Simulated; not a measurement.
Reactions of `C[SiH2]C[SiH2]F`.

Gas-phase electronic energies from the program, PBE0-D4/def2-TZVP geometries. CCSD(T)/CBS is the MP2 limit (def2-TZVPP, def2-QZVPP) plus CCSD(T) − MP2 in def2-TZVPP, frozen cores. This one scheme is used for every species. DFT in def2-TZVPP. Each species was taken in one conformer, which may not be the lowest.

```tsv
reaction	CCSD(T)/CBS(def2) (eV)
`C[SiH2]C[SiH2]F` + `CB(C)C` → `CB(C)[SiH2]F` + `CC[SiH2]C`	0.99
`C[SiH2]C[SiH2]F` + `SS` → `C[SiH2]CSS` + `F[SiH3]`	0.57
`C[SiH2]C[SiH2]F` + `N[SiH3]` → `F[SiH2]N[SiH3]` + `C[SiH2]C`	-0.71
`C[SiH2]C[SiH2]F` + `O=C(O)O` → `COC(=O)O` + `F[SiH2]C[SiH3]`	0.91
`C[SiH2]C[SiH2]F` + `C1C[SiH2]1` → `F[SiH2]C1C[SiH2]1` + `C[SiH2]C`	-0.12
`C[SiH2]C[SiH2]F` + `C#CSS` → `C#CSS[SiH2]C` + `C[SiH2]F`	-0.61
`C[SiH2]C[SiH2]F` + `NBO` → `NBOC[SiH2]F` + `C[SiH3]`	?
`C[SiH2]C[SiH2]F` + `O[SiH2]C[SiH](O)O` → `C[SiH2]C[SiH2]O` + `O[SiH](O)C[SiH2]F`	?
```

Fill in the missing values. (Estimate.)

Computed: `C[SiH2]C[SiH2]F` + `NBO` → `NBOC[SiH2]F` + `C[SiH3]`: +1.30 eV; `C[SiH2]C[SiH2]F` + `O[SiH2]C[SiH](O)O` → `C[SiH2]C[SiH2]O` + `O[SiH](O)C[SiH2]F`: +0.02 eV.

Largest T1 diagnostic: 0.014, for `O=C(O)O`.

Wall-clock times of runs on species here: PBE0-D4/def2-TZVP vibrational analysis (15 runs), 7.5 s to 2.1 min each. They ran on 2 to 4 threads of various AMD EPYC, Arm Neoverse and Intel Xeon processors (where recorded), plus one NVIDIA H100 GPU for one of the runs. Some shared hosts and GPUs; development build.
